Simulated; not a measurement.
The numbers below are computed, except where a source is named.
All-electron atom: Ac70+ in [Ar] 3d1.

Code: a radial shooting solver on a logarithmic mesh with Libxc functionals. Model: non-relativistic Kohn-Sham, LB94 model potential, spin-polarised, spherical densities, point nucleus; open shells are filled with parallel spins first (spin-orbit coupling, left out, can overturn this in heavy ions); relativity is left out, which matters for an element this heavy.

Energy parts (eV):
kinetic: 493415.82
electron-nucleus: -1030469.95
Hartree: 49425.28
(The LB94 potential has no energy functional, so no total or exchange-correlation energy is given.)

Orbitals (lengths in bohr, moments of r in powers of bohr; <r^-3> diverges for s and p1/2; r(max) is where P^2 peaks):
| orbital | occ. | eigenvalue (eV) | r(max) | <r^2> | <r^-3> | <r^4> |
|---|---|---|---|---|---|---|
| 1s up | 1 | -99627.60 | 0.01128 | 0.0003851 | - | 3.732e-07 |
| 1s down | 1 | -99627.88 | 0.01128 | 0.0003851 | - | 3.732e-07 |
| 2s up | 1 | -21685.26 | 0.06083 | 0.005811 | - | 0.00005593 |
| 2s down | 1 | -21684.57 | 0.06083 | 0.005808 | - | 0.00005586 |
| 2p up | 3 | -21199.42 | 0.04709 | 0.004265 | 25830 | 0.00003459 |
| 2p down | 3 | -21199.67 | 0.04709 | 0.004263 | 25840 | 0.00003454 |
| 3s up | 1 | -8794.758 | 0.1591 | 0.03164 | - | 0.001447 |
| 3s down | 1 | -8785.910 | 0.1591 | 0.03167 | - | 0.001449 |
| 3p up | 3 | -8596.195 | 0.1483 | 0.02845 | 6703 | 0.001215 |
| 3p down | 3 | -8586.619 | 0.1484 | 0.02847 | 6694 | 0.001218 |
| 3d up | 1 | -8284.159 | 0.1138 | 0.02081 | 1239 | 0.0007124 |
| 3d down | 0 | -8275.152 | 0.1137 | 0.02082 | 1241 | 0.0007130 |
| 4s up | 0 | -4751.944 | 0.3109 | 0.1056 | - | 0.01520 |
| 4s down | 0 | -4748.877 | 0.3111 | 0.1057 | - | 0.01523 |
| 4p up | 0 | -4665.072 | 0.3027 | 0.1009 | 2651 | 0.01411 |
| 4p down | 0 | -4661.986 | 0.3029 | 0.1010 | 2650 | 0.01414 |

The highest occupied level is 3d up at -8284.2 eV. The electron density at the nucleus is 5.073e+05 e/bohr^3. For comparison, the ionisation energy in NIST's Atomic Spectra Database is 8480 eV (theoretical). In exact Kohn-Sham theory the highest level is minus the ionisation energy, but local and semilocal functionals leave it too shallow, through self-interaction and a potential that decays too fast; potentials with the right tail come closer. Summed over all electrons, <r^2> = 0.2929 bohr^2, which gives a Langevin (diamagnetic) susceptibility term of -0.232 x 10^-6 cm^3/mol. Spin moment in Bohr magnetons: 1. The density falls to 0.001 e/bohr^3 at r = 0.50 bohr.

Run time: the calculation behind this took 0.11 s of wall time on one thread (processor not recorded).
